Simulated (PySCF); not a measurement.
Compound: C7H10.
Bonds: C1–C2 (double), C2–C3 (double), C3–C4, C3–C5, C5–C6, C6–C7, C5–C7. Hydrogens: H8, H9 on C1; H10, H11, H12 on C4; H13 on C5; H14, H15 on C6; H16, H17 on C7.

The geometry is computed with GFN2-xTB (gas phase).

Question: List the bond lengths, angles and torsions at this level.

Answer: 
| bond | length (pm) |
| --- | --- |
| C1=C2 | 129.5 |
| C2=C3 | 130.3 |
| C3–C4 | 150.5 |
| C3–C5 | 148.7 |
| C5–C6, C5–C7 | 150.5 |
| C6–C7 | 149.3 |
| C1–H8, C1–H9 | 108.0 |
| C4–H10, C4–H11, C4–H12 | 108.9 |
| C5–H13 | 108.3 |
| C6–H14, C7–H16 | 108.0 |
| C6–H15, C7–H17 | 107.9 |

Bonds in one row agree within 1 pm and their mean is given. A selection of angles:
| angle | degrees |
| --- | --- |
| C2–C1–H8 | 122.0 |
| H8–C1–H9 | 116.0 |
| C1–C2–C3 | 179.8 |
| C2–C3–C4 | 121.5 |
| C2–C3–C5 | 122.4 |
| C4–C3–C5 | 116.1 |
| C3–C4–H10 | 110.9 |
| C3–C4–H11 | 110.0 |
| H10–C4–H11 | 108.9 |
| H11–C4–H12 | 108.2 |
| C3–C5–C6 | 120.2 |
| C3–C5–H13 | 113.3 |
| C6–C5–C7 | 59.5 |
| C6–C5–H13 | 116.8 |
| C5–C6–C7 | 60.2 |
| C5–C6–H14 | 118.4 |
| C5–C6–H15 | 117.2 |
| C7–C6–H14 | 118.7 |
| C7–C6–H15 | 117.9 |
| H14–C6–H15 | 114.1 |

Dihedral angles: C2–C3–C5–C6 -37° (synclinal); C3–C5–C6–C7 110° (anticlinal); C3–C5–C7–C6 -109° (anticlinal).

The 7 C–C bonds span 1.295 Å (C1=C2, drawn double) to 1.505 Å (C5–C6, drawn single), a spread of 0.210 Å. Of the pairs four or more bonds apart, C2···H17 is among the closest relative to their van der Waals radii: 2.76 Å, 95 % of the sum of Bondi's values. The 3-membered ring C5–C6–C7 has internal angles of 59.5° to 60.3°.

Not checked by GFN2-xTB frequencies. The numbers are those of one conformer.

Time and hardware: the PBE0/pcSseg-1 NMR shielding run behind this (17 atoms in its input) needed 21 s of wall time on one thread of Arm Neoverse V1, with a peak memory of 0.75 GiB. The host was shared with other jobs.
